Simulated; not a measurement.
Cartesian coordinates (Å):
```xyz
7

C     -1.8096     0.0176     0.2305
B     -0.4317     0.0047     0.2602
B      1.1885    -0.0112     0.2955
N      2.4258    -0.0237     0.3224
H     -2.3769     0.7506    -0.3367
H     -2.4142    -0.7045     0.7724
H      3.4180    -0.0335     0.3442
```
Charge +1, spin multiplicity 2.

These are frozen-core CCSD(T)/cc-pVTZ // PBE0-D3(BJ)/def2-TZVP run with values and carry that method's errors. The geometry is that of the parent before the electron was removed.

```
Quantity                        Value
----------------------  -------------
HF energy               -143.14086 Ha
MP2 correlation energy    -0.48970 Ha
```

Q: Estimate the CCSD correlation energy, the (T) correction, the total energy and the T1 diagnostic.

A: 
| Item | Value |
|---|---|
| CCSD correlation energy | -0.52335 Ha |
| (T) correction | -0.02581 Ha |
| CCSD(T) total energy | -143.69002 Ha |
| T1 diagnostic | 0.034 |
